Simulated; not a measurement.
Relaxation of CH3BOSe (7 atoms, charge 0, multiplicity 1), to a largest force component of 0.015 eV/Å in at most 40 steps.

The calculation used RKS PBE0/def2-SVP.

```xyz
7
Properties=species:S:1:pos:R:3
B -0.530 1.222 0.172
Se 0.004 -0.209 1.400
C -0.559 0.876 2.878
O 0.140 1.556 3.477
H -1.675 1.264 -0.290
H 0.182 2.132 -0.149
H -1.634 0.783 3.228
```

Problem. Where does it end, and by what steps?

Solution. It converged. After 18 steps the energy has fallen by 1.362 eV; H6 moved furthest, 1.27 Å.

| step | energy less start (eV) | largest force component (eV/Å) | accepted |
| --- | --- | --- | --- |
| 0 | 0.0000 | 3.757 | yes |
| 1 | -0.1835 | 1.091 | yes |
| 2 | -0.0454 | 3.427 | no |
| 3 | -0.2311 | 0.862 | yes |
| 4 | -0.2869 | 0.854 | yes |
| 5 | -0.3929 | 0.983 | yes |
| 6 | -0.5604 | 1.430 | yes |
| 7 | -0.7911 | 0.935 | yes |
| 8 | -0.9981 | 0.612 | yes |
| 9 | -1.1084 | 0.703 | yes |
| 10 | -1.2047 | 1.657 | yes |
| 11 | -1.0492 | 2.748 | no |
| 12 | -1.2759 | 0.301 | yes |
| 13 | -1.3048 | 0.259 | yes |
| 14 | -1.3402 | 0.210 | yes |
| 15 | -1.3501 | 0.227 | yes |
| 16 | -1.3129 | 0.760 | no |
| 17 | -1.3618 | 0.039 | yes |
| 18 | -1.3621 | 0.013 | yes |

```xyz
7
Properties=species:S:1:pos:R:3
B -0.527 1.247 0.112
Se 0.668 0.690 1.480
C -0.575 0.906 2.986
O -0.287 0.681 4.113
H -1.650 1.574 0.411
H -0.125 1.259 -1.021
H -1.575 1.266 2.636
```

The run took 66 s on 1 thread of Intel(R) Xeon(R) 6975P-C (Granite Rapids), with other jobs on the host, peak memory 0.27 GiB.
